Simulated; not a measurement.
Relaxation of a periodic cell of 17 atoms, Si16F (host Si, host structure diamond, interstitial F), cell charge -1, to a largest force component of 0.03 eV/Å in at most 60 steps.

These are results of DFT PBEsol, scalar-relativistic, plane waves, PAW, not measurements. Settings: PAW set soft_1, cutoff 420 eV, k mesh 2x2x2, gaussian smearing 0.05 eV, no spin polarisation.

```xyz
17
Lattice="0.0000 5.4300 5.4300 5.4300 0.0000 5.4300 5.4300 5.4300 0.0000" Properties=species:S:1:pos:R:3:forces:R:3
Si 0.000 0.000 0.000 -0.17 0.17 0.19
Si 1.357 1.357 1.357 -0.16 0.03 -0.01
Si 2.715 2.715 0.000 -0.03 0.03 -0.05
Si 4.072 4.072 1.357 -0.03 0.17 -0.01
Si 2.715 0.000 2.715 -0.06 -0.05 0.03
Si 4.072 1.357 4.072 0.01 0.00 0.12
Si 5.430 2.715 2.715 0.05 0.06 0.03
Si 6.787 4.072 4.072 0.00 -0.01 0.03
Si 0.000 2.715 2.715 -0.20 -0.20 -0.18
Si 1.357 4.072 4.072 0.00 0.00 -0.01
Si 2.715 5.430 2.715 0.21 0.20 -0.19
Si 4.072 6.787 4.072 -0.01 0.01 -0.20
Si 2.715 2.715 5.430 0.17 -0.17 0.18
Si 4.072 4.072 6.787 0.03 -0.15 0.00
Si 5.430 5.430 5.430 0.03 -0.03 -0.07
Si 6.787 6.787 6.787 0.15 -0.03 0.00
F 4.064 6.800 6.737 0.02 -0.03 0.12
```

Question: Where does it end, and by what steps?

Answer: The forces met the threshold. Limits of this set-up: PAW files made for another functional, charged cell in a uniform background, uncorrected. After 2 steps the energy has fallen by 0.021 eV; F17 moved furthest, 0.03 Å.

```json
{"step": "0", "energy less start (eV)": "0.0000", "largest force component (eV/Å)": "0.206", "accepted": "yes"}
{"step": "1", "energy less start (eV)": "-0.0194", "largest force component (eV/Å)": "0.067", "accepted": "yes"}
{"step": "2", "energy less start (eV)": "-0.0209", "largest force component (eV/Å)": "0.028", "accepted": "yes"}
```

```xyz
17
Lattice="0.0000 5.4300 5.4300 5.4300 0.0000 5.4300 5.4300 5.4300 0.0000" Properties=species:S:1:pos:R:3
Si -0.013 0.013 0.006
Si 1.347 1.355 1.356
Si 2.720 2.710 0.003
Si 4.075 4.084 1.356
Si 2.707 -0.006 2.720
Si 4.071 1.359 4.075
Si 5.436 2.722 2.719
Si 6.790 4.069 4.083
Si -0.013 2.704 2.697
Si 1.357 4.074 4.067
Si 2.726 5.444 2.697
Si 4.073 6.787 4.056
Si 2.726 2.705 5.436
Si 4.069 4.065 6.785
Si 5.429 5.432 5.428
Si 6.796 6.791 6.785
F 4.069 6.793 6.767
```

Run time: 20 s on 1 thread of Intel(R) Xeon(R) Platinum 8488C (Sapphire Rapids), on a shared host, peak memory 0.59 GiB.
